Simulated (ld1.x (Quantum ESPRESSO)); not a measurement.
Cutoff test, ytterbium (Yb), TM

- Element: ytterbium
- Generator: ld1.x (Quantum ESPRESSO) 7.5
- Type: norm-conserving Troullier–Martins (Kleinman–Bylander form)
- Functional: PBEsol
- Relativity: scalar-relativistic
- Frozen core: [Kr] 4d10 4f13
- Valence charge: 11
- Reference configuration: 5s2 5p6 5d1 6s1.5 6p0 (charge +0.5)
- Partial waves: 5p (bound): rc 1.75 bohr; 5d (bound): rc 2.15 bohr; 5s (bound): rc 1.45 bohr
- Local potential: the s channel
- Core correction: none

Occupied shells without a wave of their own: 6s. They enter only through the test configuration that unscreens the potential.

The pseudo-atom Hamiltonian at the reference potential is diagonalised in spherical Bessel functions j_l(qr) that vanish at 20 bohr, with q² up to the cutoff. All-electron valence levels (Ry): 5p -2.5145, 6p -0.2600, 5d -0.3521, 5s -4.5964, 6s -0.5332.

Question: How do the lowest levels (Ry) of each channel move with the cutoff, and are there ghosts?

Answer:

```json
{"cutoff (Ry)": "8", "p #1": "-2.2735", "p #2": "-0.2362", "p #3": "-0.0360", "d #1": "-0.2586", "s #1": "-4.0829", "s #2": "-0.4984", "s #3": "-0.0959", "f #1": "0.0213", "f #2": "0.1205", "Σ f·Δε (mRy)": "2639.4"}
{"cutoff (Ry)": "18", "p #1": "-2.4882", "p #2": "-0.2588", "p #3": "-0.0416", "d #1": "-0.3473", "s #1": "-4.4085", "s #2": "-0.5214", "s #3": "-0.0997", "f #1": "0.0213", "f #2": "0.1203", "Σ f·Δε (mRy)": "576.9"}
{"cutoff (Ry)": "35", "p #1": "-2.5122", "p #2": "-0.2610", "p #3": "-0.0421", "d #1": "-0.3520", "s #1": "-4.5703", "s #2": "-0.5445", "s #3": "-0.1039", "f #1": "0.0213", "f #2": "0.1203", "Σ f·Δε (mRy)": "69.8"}
{"cutoff (Ry)": "60", "p #1": "-2.5141", "p #2": "-0.2614", "p #3": "-0.0422", "d #1": "-0.3521", "s #1": "-4.5887", "s #2": "-0.5458", "s #3": "-0.1041", "f #1": "0.0213", "f #2": "0.1203", "Σ f·Δε (mRy)": "19.7"}
{"cutoff (Ry)": "100", "p #1": "-2.5145", "p #2": "-0.2614", "p #3": "-0.0422", "d #1": "-0.3521", "s #1": "-4.5955", "s #2": "-0.5467", "s #3": "-0.1042", "f #1": "0.0213", "f #2": "0.1203", "Σ f·Δε (mRy)": "2.2"}
{"cutoff (Ry)": "160", "p #1": "-2.5145", "p #2": "-0.2614", "p #3": "-0.0422", "d #1": "-0.3521", "s #1": "-4.5964", "s #2": "-0.5468", "s #3": "-0.1043", "f #1": "0.0213", "f #2": "0.1203", "Σ f·Δε (mRy)": "0.1"}
{"cutoff (Ry)": "400", "p #1": "-2.5145", "p #2": "-0.2614", "p #3": "-0.0422", "d #1": "-0.3521", "s #1": "-4.5965", "s #2": "-0.5468", "s #3": "-0.1043", "f #1": "0.0213", "f #2": "0.1203", "Σ f·Δε (mRy)": "0.0"}
```

Result: no extra level below or beside the all-electron valence levels (p, d, s, f tested); 10 mRy is reached at 70 Ry and 1 mRy at 120 Ry.

Its largest configuration-test error is -394 meV.

Cost: the calculation behind this needed 16 s of wall time on one thread (processor not recorded).
